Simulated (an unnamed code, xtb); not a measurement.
**Isomers of C3H8N2Si3 in order of energy**

4 gas-phase structures of C3H8N2Si3, from a drawn sample of its isomers (lower ones may exist). Each was relaxed with GFN2-xTB; where two conformers were screened, the lower at r2SCAN-D4/def2-SVP is listed:

A. `C#C[SiH2]N([SiH3])[SiH2]C#N`, a singlet
B. `C#C[Si@@H](C#N)N([SiH3])[SiH3]`, a singlet
C. `C=C1[SiH2]N([SiH3])[Si@@H]1C#N`, a singlet
D. `N#C[Si@@H](C#C[SiH3])N[SiH3]`, a singlet

Q: Make a reasoned guess at their ranking by r2SCAN-D4/def2-SVP single-point energy.

A: Calculated order at r2SCAN-D4/def2-SVP: C (0.0), A (23.3), B (25.0), D (27.2) kcal/mol.

Energies above the lowest of each column, in kcal/mol; the last columns are at B3LYP-D3(BJ)/def2-SVP geometries and were run for some of them only (a dash: not run or not comparable):

```json
{"structure": "C", "GFN2-xTB": "0.0", "HF/STO-3G": "0.0", "r2SCAN-D4/def2-SVP": "0.0", "B3LYP-D3(BJ)/def2-SVP": "0.0", "CCSD(T)/def2-SVP + ΔMP2/def2-TZVPP": "0.0"}
{"structure": "A", "GFN2-xTB": "9.0", "HF/STO-3G": "19.1", "r2SCAN-D4/def2-SVP": "23.3", "B3LYP-D3(BJ)/def2-SVP": "21.5", "CCSD(T)/def2-SVP + ΔMP2/def2-TZVPP": "18.2"}
{"structure": "B", "GFN2-xTB": "10.2", "HF/STO-3G": "20.8", "r2SCAN-D4/def2-SVP": "25.0", "B3LYP-D3(BJ)/def2-SVP": "22.1", "CCSD(T)/def2-SVP + ΔMP2/def2-TZVPP": "18.7"}
{"structure": "D", "GFN2-xTB": "20.1", "HF/STO-3G": "17.4", "r2SCAN-D4/def2-SVP": "27.2", "B3LYP-D3(BJ)/def2-SVP": "–", "CCSD(T)/def2-SVP + ΔMP2/def2-TZVPP": "–"}
```

Every level run on C puts it lowest or level with the lowest. Flexible structures stand in one conformer each, not always the lowest. C keeps a small imaginary mode. Frequencies (GFN2-xTB) were run for A, B, C alone. ΔMP2 is the change of the MP2 energy from the smaller to the larger basis.

Over these structures GFN2-xTB departs from r2SCAN-D4/def2-SVP by 5.5 kcal/mol on average once a common shift is removed. The r2SCAN-D4/def2-SVP energy: about 2.6 s on a shared host. (unnamed code, xtb 6.7.1.)

Hardware used for the timed runs behind this: 4 threads of Arm Neoverse V2. The machines were shared with other jobs. The unnamed code was a development build.
